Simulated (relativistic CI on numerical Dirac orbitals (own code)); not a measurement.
# One change at a time: Lr2+

Base calculation: Dirac-Coulomb-Breit CI, KLI orbitals optimised for each configuration, model QED (radiative potential, 1s self-energy scaled to tabulated hydrogen-like ionisation energies), valence Slater integrals scaled by 0.85, P86 correlation energy added to each configuration.

CI space (outside the closed core [Rn]): 5f14 7s, 5f14 6d, 5f14 7p, 5f14 7d, 5f14 7f, 5f14 8s, 5f13 7s2, 5f13 7s 6d, 5f14 8p, 5f14 6f, 5f14 9s, 5f14 8d, 5f14 9p, 5f14 5g, 5f14 10s, 5f14 9d, 5f13 7s 5g, 5f13 7s 7p, 5f13 7s 8p, 5f13 7s 6f, 5f13 7s 8s. Double excitations out of closed p, d and f shells are left out; levels of such configurations are missing from the list, as are those of other unlisted configurations, and high levels can miss mixing partners.

Variants: (1) Slater integrals left unscaled; (2) self-excluded LDA correlation estimate; (3) QED terms removed. Shifts of the energy above 5f14 7s 2S_1/2, in cm⁻¹, for the lowest level and the first level of each name with at least 55 % of one term (blank where a level changes its place among those of its configuration and J or its character, or is not in the variant):

```
              Level     Base     Δ(1)     Δ(2)    Δ(3)
     5f14 7s 2S_1/2      0.0      0.0      0.0     0.0
     5f14 6d 2D_3/2  15918.5     -5.3   -345.6  +276.2
     5f14 6d 2D_5/2  20070.6     -5.4   -347.2  +261.3
    5f14 7p 2P°_1/2  38666.6   -425.5  +1536.2  +193.6
    5f14 7p 2P°_3/2  53194.2   -265.7  +1540.9  +199.1
 5f13 7s 6d 4P°_5/2  80603.5  -1952.5   -120.8  -266.1
 5f13 7s 6d 2H°_9/2  85253.9  -1010.1   -120.8  -263.7
5f13 7s 6d 4H°_11/2  86253.0   -985.5   -120.8  -266.9
   5f13 7s2 2F°_7/2  86324.2   -204.6   +102.8  -563.6
     5f14 8s 2S_1/2  86938.5     -3.9  +3503.2  +147.5
5f13 7s 6d 4H°_13/2  89433.2  -1033.8   -120.8  -280.5
 5f13 7s 6d 2D°_3/2  92046.2   -616.9   -118.2  -280.5
5f13 7s 6d 4G°_11/2  95040.1     +5.9   -120.8  -279.3
     5f14 7d 2D_3/2  95526.0     -1.4  +3857.4  +235.1
```

Correlation outside the listed configurations is missing or only estimated: errors of thousands of cm⁻¹ between configurations and terms are usual at this charge. Rates and lifetimes follow the computed energies and can be off by large factors. The fine structure of a lone outer electron comes out too small, for d and f at times inverted, and misplaced configurations move strength between like terms.

Ionisation energy from the two ground configurations alone: base 21.15 eV; self-excluded LDA correlation estimate 21.41 eV; QED terms removed 21.18 eV. The NIST ASD value (theoretical) is 21.8 eV. The gap of more than 2 % comes from missing correlation, or from a tabulated value that is itself an estimate.

LS names give the leading component of a level, which can be under half, so a name can repeat, a term be missing and a line seem to break the LS rules.

Time and hardware: 4 timed runs behind this took 3.7 to 4 s of wall time each, on one thread of Intel Xeon 6975P-C (Granite Rapids). The hosts were shared, so the times are rough.
